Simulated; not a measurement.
Reaction (ligand exchange at a B–C bond): `BC1(F)CC1` + `N=C=O` → `BN=C=O` + `FC1CC1`

Isolated molecules relaxed with PBE0-D4/def2-TZVP; ΔE leaves out vibrations. CCSD(T)/CBS is the MP2 limit (def2-TZVPP, def2-QZVPP) plus CCSD(T) − MP2 in def2-TZVPP, frozen cores. This one scheme is used for every species. DFT in def2-TZVPP. B3LYP here is the variant with VWN-RPA as its local correlation; programs differ in this. HSE06 is defined as in plane-wave codes. One conformer a species, not always the lowest.

`BC1(F)CC1`:

Z-matrix (Å, degrees):
```
C
F 1 1.377
C 1 1.522 2 113.0
B 1 1.517 2 118.5 3 -148.1
C 1 1.521 2 113.0 3 63.6
H 3 1.083 1 113.3 2 -6.1
H 3 1.082 1 118.1 2 -146.0
H 4 1.196 1 117.5 2 -180.0
H 4 1.193 1 121.6 2 0.0
H 5 1.083 1 113.3 2 6.1
H 5 1.082 1 118.1 2 146.0
```

`N=C=O`:

```xyz
4

N     0.642   -0.372    0.189
C    -0.400    0.014   -0.286
O    -1.395    0.272   -0.825
H     1.153    0.086    0.922
```

`BN=C=O`:

```xyz
6

B    -0.578    0.683    0.615
N     0.345   -0.021   -0.174
C     0.815   -0.900   -0.836
O     1.332   -1.712   -1.487
H    -1.634    0.183    0.865
H    -0.279    1.767    1.016
```

`FC1CC1`:

Cartesian coordinates in Å:
```
F 0.023 -0.761 1.756
C -0.327 0.092 0.749
C -0.419 -0.465 -0.621
C 0.718 0.454 -0.238
H -1.041 0.833 1.090
H -0.180 -1.515 -0.731
H -1.199 -0.099 -1.278
H 1.689 -0.004 -0.101
H 0.736 1.465 -0.625
```

| level | ΔE (kJ/mol) | difference from CCSD(T)/CBS |
| --- | --- | --- |
| LDA (SPW92) | -80.7 | 0.1 |
| PBE-D4 | -79.7 | 1.1 |
| revPBE-D4 | -77.3 | 3.5 |
| r2SCAN-D4 | -81.0 | -0.2 |
| B97M-V | -82.7 | -1.9 |
| PBE0-D4 | -83.5 | -2.7 |
| B3LYP-D4 | -87.3 | -6.5 |
| r2SCAN0-D4 | -84.7 | -3.9 |
| HSE06-D4 | -83.8 | -3.0 |
| BHLYP-D4 | -91.8 | -11.0 |
| CAM-B3LYP-D4 | -88.7 | -7.9 |
| ωB97X-V | -83.0 | -2.2 |
| ωB97M-V | -81.7 | -0.9 |
| B2PLYP | -88.1 | -7.3 |
| PBE-QIDH | -85.8 | -5.0 |
| revPBE | -83.3 | -2.5 |
| BLYP | -88.8 | -8.0 |
| r2SCAN | -81.6 | -0.8 |
| PBE0 | -85.5 | -4.7 |
| B3LYP | -91.1 | -10.3 |
| r2SCANh | -83.2 | -2.4 |
| r2SCAN0 | -85.4 | -4.6 |
| HSE06 | -85.7 | -4.9 |
| BHLYP | -94.7 | -13.9 |
| CAM-B3LYP | -90.8 | -10.0 |
| LC-ωPBE | -86.0 | -5.2 |
| RPA@PBE/def2-TZVPP | -80.0 | 0.8 |
| MP2/def2-SVP | -98.4 | -17.6 |
| CCSD/def2-SVP | -99.3 | -18.5 |
| CCSD(T)/def2-SVP | -97.0 | -16.2 |
| HF/def2-TZVPP | -101.5 | -20.7 |
| MP2/def2-TZVPP | -84.1 | -3.3 |
| SCS-MP2/def2-TZVPP | -86.6 | -5.8 |
| CCSD/def2-TZVPP | -85.5 | -4.7 |
| CCSD(T)/def2-TZVPP | -82.7 | -1.9 |
| HF/def2-QZVPP | -101.5 | -20.7 |
| MP2/def2-QZVPP | -83.0 | -2.2 |
| SCS-MP2/def2-QZVPP | -85.6 | -4.8 |
| MP2/CBS(def2) | -82.2 | -1.4 |
| CCSD/CBS(def2) | -83.6 | -2.8 |
| CCSD(T)/CBS | -80.8 | 0 |

Largest T1 diagnostic among the species: 0.018.

The D4 term adds +3.8 kJ/mol with B3LYP and +2.0 kJ/mol with PBE0; it sums over pairs of atoms, weighted by their polarisabilities, and B3LYP, whose exchange is more repulsive, gets the larger term. From r2SCAN to r2SCAN0 (25 % exact exchange), in def2-TZVPP and without D4, ΔE moves by −3.8 kJ/mol.

CCSD(T)/CBS has its own doubt, a few kJ/mol and more with outer-core shells, so smaller differences from it don't rank the levels.

Wall times of runs on species here (4 to 11 atoms): revPBE-D4/def2-TZVPP single point (4 runs), 1 to 2.1 s each; BHLYP-D4/def2-TZVPP single point (4 runs), 1.2 to 2.5 s each; B3LYP-D4/def2-TZVPP single point (4 runs), 1.5 to 3.5 s each; wB97X-V/def2-TZVPP single point (4 runs), 3.2 to 7 s each; MP2/def2-QZVPP single point (3 runs), 5 to 21 s each; PBE0-D4/def2-TZVP vibrational analysis (4 runs), 16 s to 1.8 min each. They ran on 2 to 4 threads of AMD EPYC 7R13 or Arm Neoverse V2 (where recorded). Some hosts were shared with other jobs. The program was a development build.
